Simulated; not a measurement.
AlMe2(OEt) (C₄H₁₁AlO), 17 atoms. Hardware: 4 threads of Arm Neoverse V2 on a shared host.

Correlated methods freeze 10 core orbitals.

How many basis functions does each of these runs have, and roughly what does it cost? PBE0-D4/def2-TZVP, charge 0 singlet, energy and forces, from earlier orbitals; HF/def2-TZVP, charge 0 singlet, energy, from earlier orbitals; PBE0-D4/def2-TZVP, charge 1 doublet at the geometry of the charge 0 singlet, energy; r2SCAN-D4/def2-SVP, charge 0 singlet, relaxation, 5 steps; HF/def2-TZVP, charge 1 doublet at the geometry of the charge 0 singlet, energy, from earlier orbitals; r2SCAN-D4/def2-TZVP, charge 0 triplet at the geometry of the charge 0 singlet, energy, from earlier orbitals; r2SCAN-D4/def2-TZVP, charge 0 singlet, energy, from earlier orbitals; PBE0-D4/def2-TZVP, charge 0 triplet at the geometry of the charge 0 singlet, energy; CCSD(T)/def2-SVP, charge 0 singlet, energy, from earlier orbitals; MP2/def2-TZVP, charge 0 singlet, energy, from earlier orbitals; PBE-D4/def2-TZVP, charge 0 triplet at the geometry of the charge 0 singlet, energy, from earlier orbitals; RPA@PBE/def2-TZVP, charge 0 singlet, energy, from earlier orbitals.

Other jobs shared the machine, so times can vary by a factor of up to 3. A dash marks memory too small to be measured apart from the calling script's.

| run | functions | fitting or Cholesky vectors | wall time | peak host memory (GiB) |
| --- | --- | --- | --- | --- |
| HF/def2-TZVP, charge 0 singlet, energy, from earlier orbitals | 258 | 1915 | 2.3 s | 0.72 |
| MP2/def2-TZVP, charge 0 singlet, energy, from earlier orbitals | 258 | 1769 | 3.7 s | 0.65 |
| r2SCAN-D4/def2-TZVP, charge 0 singlet, energy, from earlier orbitals | 258 | 1614 | 5.5 s | – |
| PBE-D4/def2-TZVP, charge 0 triplet at the geometry of the charge 0 singlet, energy, from earlier orbitals | 258 | 1614 | 6 s | – |
| PBE0-D4/def2-TZVP, charge 0 singlet, energy and forces, from earlier orbitals | 258 | 1634 | 6 s | 0.79 |
| RPA@PBE/def2-TZVP, charge 0 singlet, energy, from earlier orbitals | 258 | 1769 | 7.5 s | 0.67 |
| PBE0-D4/def2-TZVP, charge 1 doublet at the geometry of the charge 0 singlet, energy | 258 | 1634 | 9.5 s | 0.95 |
| r2SCAN-D4/def2-SVP, charge 0 singlet, relaxation, 5 steps | 143 | 1606 | 11 s | – |
| HF/def2-TZVP, charge 1 doublet at the geometry of the charge 0 singlet, energy, from earlier orbitals | 258 | 1915 | 12 s | 1.3 |
| r2SCAN-D4/def2-TZVP, charge 0 triplet at the geometry of the charge 0 singlet, energy, from earlier orbitals | 258 | 1614 | 13 s | – |
| PBE0-D4/def2-TZVP, charge 0 triplet at the geometry of the charge 0 singlet, energy | 258 | 1634 | 13 s | 0.99 |
| CCSD(T)/def2-SVP, charge 0 singlet, energy, from earlier orbitals | 143 | 1451 | 24 s | 1.2 |
